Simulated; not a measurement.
Species: NH (charge +1, doublet). 
Geometry from a B3LYP-D3(BJ)/def2-TZVP optimisation:
```
N
H 1 1.0826
```
Charge +1, spin multiplicity 2.

Parts of the frozen-core correlation energy in cc-pVDZ (hartree). Frozen orbitals: 1; correlated occupied orbitals by spin: 3 and 2; virtual: 15 and 16.

The UHF reference is spin-contaminated (<S^2> 0.50 over the pure value in the largest basis). The T1 diagnostic of CCSD in the largest basis is 0.111, which is high, so the coupled-cluster rows are less sure than usual.

```csv
term,value
reference (HF),-54.50540
MP2 opposite-spin,-0.06366
MP2 same-spin,-0.01243
CCSD correlation,-0.10492
(T),-0.00188
CCSDT minus CCSD(T),-0.00073
CCSDT(Q) minus CCSD(T),-0.00082
T1 diagnostic,0.105
largest doubles amplitude,0.095
<S^2> of the reference,1.219
```
